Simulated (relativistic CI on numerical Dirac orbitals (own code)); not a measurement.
**What each ingredient does to the levels of Lv39+**

Base calculation: Dirac-Coulomb-Breit CI, separate exchange-only KLI orbitals for each configuration, model QED (radiative potential, 1s self-energy scaled to tabulated hydrogen-like ionisation energies up to Z = 110 and extrapolated), unscaled Slater integrals.

Configurations in the expansion (outside the closed core [Kr] 4d10 4f14): 5s2 5p6 5d9, 5s2 5p6 5d8 5f, 5s2 5p5 5d10, 5s2 5p6 5d8 6s, 5s2 5p6 5d8 5g, 5s2 5p5 5d9 5f, 5s 5p6 5d10, 5s2 5p6 5d7 5f 6s, 5s2 5p6 5d8 6p, 5s2 5p5 5d9 5g, 5s 5p6 5d9 5f, 5s2 5p6 5d7 6s 6p, 5s2 5p6 5d8 6d, 5s2 5p5 5d9 6s, 5s2 5p6 5d7 6s2, 5s2 5p6 5d6 5f 6s2, 5s2 5p6 5d6 5g 6s2, 5s2 5p5 5d7 5f 6s2. Double excitations out of closed p, d and f shells are left out; levels of such configurations are missing from the list, as are those of other unlisted configurations, and high levels can miss mixing partners.

Variants: (1) Breit term removed. Shifts of the energy above 5s2 5p6 5d9 2D_5/2, in cm⁻¹, for the lowest level and the first level of each name with at least 55 % of one term (blank where a level changes its place among those of its configuration and J or its character, or is not in the variant):

```tsv
Level	Base	Δ(1)
5s2 5p6 5d9 2D_5/2	0	0
5s2 5p6 5d9 2D_3/2	378246	+5269
5s2 5p6 5d8 5f 4I°_15/2	1861736	+7552
5s2 5p6 5d8 5f 4H°_13/2	1877587	+7299
5s2 5p6 5d8 5f 4F°_3/2	2112206	+9057
5s2 5p6 5d8 5f 4I°_11/2	2147721	+9981
5s2 5p6 5d8 5f 2K°_13/2	2166132	+10472
5s2 5p6 5d8 6s 4F_9/2	2202531	-3889
5s2 5p6 5d8 6s 2F_7/2	2224432	-3905
5s2 5p6 5d8 5f 2I°_11/2	2225490	+9997
5s2 5p6 5d8 5f 4I°_13/2	2240474	+12676
5s2 5p6 5d8 5f 2K°_15/2	2261429	+13210
```

At this charge energies of transitions that change n are usually good to better than 1 %, and those within a shell (Δn = 0) to a few per cent.

Ionisation energy from the two ground configurations alone: base 1465.69 eV; Breit term removed 1466.62 eV.

LS names give the leading component of a level, which can be under half, so a name can repeat, a term be missing and a line seem to break the LS rules.

Cost: of two timed runs behind this, the shorter took 2.1 s of wall time and the longer 2.4 s, on one thread of Arm Neoverse V2. The hosts were shared, so the times are rough.
